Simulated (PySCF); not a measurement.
Positional isomers: propene cyano+silyl. All species are isolated molecules in the gas phase. One relaxed conformer stands for each flexible species; it need not be the lowest. Strings in code marks are SMILES.

Computed with M06-2X/def2-TZVP // B3LYP-D3(BJ)/def2-TZVP in PySCF. Delta-SCF ions had no search for a lower state. Excitations are Tamm–Dancoff values on a coarser integration grid. The basis has no diffuse functions, so Rydberg states are missing or too high.

| species | S1–T1 gap (TDA) (eV) | vertical ionisation energy (Delta-SCF) (eV) | S1 oscillator strength |
|---|---|---|---|
| `C=C(C#N)C[SiH3]` | 2.41 | 9.94 | 0.052 |
| `C=C([SiH3])CC#N` | 2.02 | … | 0.003 |
| `[C@H](C#N)(C=C)[SiH3]` | 2.16 | … | 0.081 |
| `C/C(C#N)=C\[SiH3]` | 2.24 | 10.18 | 0.002 |
| `C/C([SiH3])=C/C#N` | 2.07 | … | 0.001 |
| `C/C=C(/[SiH3])C#N` | 1.92 | … | … |
| `N#C/C=C\C[SiH3]` | 2.26 | 9.82 | 0.509 |
| `N#CC/C=C\[SiH3]` | 2.08 | 10.39 | … |

**Question.** Complete the blanks.

**Answer.** 
- `C=C([SiH3])CC#N`, vertical ionisation energy (Delta-SCF) (eV): 10.43
- `[C@H](C#N)(C=C)[SiH3]`, vertical ionisation energy (Delta-SCF) (eV): 10.02
- `C/C([SiH3])=C/C#N`, vertical ionisation energy (Delta-SCF) (eV): 10.14
- `C/C=C(/[SiH3])C#N`, vertical ionisation energy (Delta-SCF) (eV): 10.11
- `C/C=C(/[SiH3])C#N`, S1 oscillator strength: 0.001
- `N#CC/C=C\[SiH3]`, S1 oscillator strength: 0.007
